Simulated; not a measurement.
Geometry optimisation, DFT PBE-D3(BJ), scalar-relativistic, plane waves, PAW.

input.yaml

```yaml
crystal:
  lattice:
    - [7.67918, 0.0, 0.0]
    - [0.0, 7.67918, 0.0]
    - [0.0, 0.0, 20.554362]
  atoms:
    - { symbol: H, position: [0.40939201, 0.0, 0.04865147] }
    - { symbol: H, position: [0.09060797, 0.0, 0.04865147] }
    - { symbol: H, position: [0.90939198, 0.0, 0.04865147] }
    - { symbol: H, position: [0.59060795, 0.0, 0.04865147] }
    - { symbol: H, position: [0.40939201, 0.49999998, 0.04865147] }
    - { symbol: H, position: [0.09060797, 0.49999998, 0.04865147] }
    - { symbol: H, position: [0.90939198, 0.49999998, 0.04865147] }
    - { symbol: H, position: [0.59060795, 0.49999998, 0.04865147] }
    - { symbol: Si, position: [0.24999999, 0.0, 0.09075932] }
    - { symbol: Si, position: [0.74999997, 0.0, 0.09075932] }
    - { symbol: Si, position: [0.24999999, 0.49999998, 0.09075932] }
    - { symbol: Si, position: [0.74999997, 0.49999998, 0.09075932] }
    - { symbol: Si, position: [0.24999999, 0.24999999, 0.1568037] }
    - { symbol: Si, position: [0.74999997, 0.24999999, 0.1568037] }
    - { symbol: Si, position: [0.24999999, 0.74999997, 0.1568037] }
    - { symbol: Si, position: [0.74999997, 0.74999997, 0.1568037] }
    - { symbol: Si, position: [0.0, 0.24999999, 0.22284807] }
    - { symbol: Si, position: [0.49999998, 0.24999999, 0.22284807] }
    - { symbol: Si, position: [0.0, 0.74999997, 0.22284807] }
    - { symbol: Si, position: [0.49999998, 0.74999997, 0.22284807] }
    - { symbol: Si, position: [0.0, 0.0, 0.28889245] }
    - { symbol: Si, position: [0.49999998, 0.0, 0.28889245] }
    - { symbol: Si, position: [0.0, 0.49999998, 0.28889245] }
    - { symbol: Si, position: [0.49999998, 0.49999998, 0.28889245] }
    - { symbol: Si, position: [0.24999999, 0.09690689, 0.35007168] }
    - { symbol: Si, position: [0.74999997, 0.09690689, 0.35007168] }
    - { symbol: Si, position: [0.24999999, 0.40309309, 0.35007168] }
    - { symbol: Si, position: [0.74999997, 0.40309309, 0.35007168] }
    - { symbol: H, position: [0.74999997, 0.03101975, 0.41618231] }
    - { symbol: H, position: [0.24999999, 0.46898023, 0.41618231] }
    - { symbol: H, position: [0.74999997, 0.46898023, 0.41618231] }
    - { symbol: Si, position: [0.74999997, 0.46898023, 0.48721346], spin: 1.0 }
    - { symbol: F, position: [0.99999995, 0.74999997, 0.40110035] }
    - { symbol: F, position: [0.77326348, 0.27899917, 0.52221722] }
    - { symbol: F, position: [0.90287169, 0.58415066, 0.52221722] }
    - { symbol: F, position: [0.74999997, 0.46898023, 0.57284005] }
magnetization:
  spin_polarized: true
basis:
  ecutwfc: 420.0
kpoints:
  mp_grid: { grid: [2, 2, 1] }
hamiltonian:
  xc: pbe
  dispersion: d3bj
  pseudopotentials: { kind: paw, paw: { folder: soft_1 } }
scf:
  occupations: { method: fermi_dirac, width: 0.02 }
  lower_state_search: "off"
relax:
  f_tol: 0.03
  max_steps: 60
  adjacent_minimum: "off"
  constraints: [{ sites: [0, 1, 2, 3, 4, 5, 6, 7, 8, 9, 10, 11] }]
```

Command:

```bash
$ dft run input.yaml --threads 4 --pin off --max-ram 10240MiB --backend cpu --events-out ev --progress --plain --runs-dir out
```

**Question.** Where does it end, and by what steps?

**Answer.** The run converged. Limits of this set-up: coarse k mesh, slab without dipole correction, a typed lattice constant that wasn't relaxed here. After 29 steps the energy has fallen by 10.521 eV; H31 moved furthest, 2.02 Å. The start is strongly strained (largest force component 8 eV/Å), so its close contacts needn't be bonds. Parted: Si17–Si21 (2.35 → 3.26 Å), Si28–H31 (1.45 → 3.55 Å). Joined: Si17–Si25 (3.45 → 2.45 Å), Si21–F33 (3.00 → 1.65 Å).

```csv
step,energy less start (eV),largest force component (eV/Å),accepted
0,0.0000,8.471,yes
2,-6.8116,4.679,yes
4,-8.2613,0.795,yes
6,-8.9749,2.339,yes
8,-9.6607,0.613,yes
10,-10.1405,0.806,yes
12,-10.3891,0.442,yes
14,-10.4540,0.044,yes
16,-10.4760,0.310,yes
18,-10.4923,0.277,yes
20,-10.5063,0.188,yes
22,-10.5124,0.127,yes
24,-10.5175,0.178,yes
26,-10.5197,0.094,yes
28,-10.5204,0.033,yes
29,-10.5206,0.012,yes
```

```xyz
36
Lattice="7.6792 0.0000 0.0000 0.0000 7.6792 0.0000 0.0000 0.0000 20.5544" Properties=species:S:1:pos:R:3
H 3.144 0.000 1.000
H 0.696 0.000 1.000
H 6.983 0.000 1.000
H 4.535 0.000 1.000
H 3.144 3.840 1.000
H 0.696 3.840 1.000
H 6.983 3.840 1.000
H 4.535 3.840 1.000
Si 1.920 0.000 1.865
Si 5.759 0.000 1.865
Si 1.920 3.840 1.865
Si 5.759 3.840 1.865
Si 2.020 1.940 3.107
Si 5.912 1.882 3.203
Si 1.817 5.769 3.278
Si 5.682 5.762 3.250
Si 0.200 1.880 4.534
Si 3.932 1.928 4.408
Si -0.138 5.791 4.694
Si 3.747 5.749 4.620
Si -0.337 -0.530 6.669
Si 3.589 0.091 5.808
Si -0.097 3.763 5.862
Si 3.738 3.750 5.884
Si 1.445 0.892 6.394
Si 5.387 0.721 7.210
Si 1.789 3.149 7.084
Si 5.661 3.086 7.011
H 5.187 0.370 8.658
H 1.901 3.450 8.546
H 5.860 5.062 9.953
Si 6.867 4.337 10.734
F 7.447 6.063 7.910
F 7.192 2.917 10.089
F 8.230 5.147 10.838
F 6.338 4.077 12.212
```

Whether the end is a true minimum wasn't checked by a vibrational analysis.

The run took 8.9 min on 4 threads of Arm Neoverse V2, with other jobs on the host, peak memory 3.6 GiB.
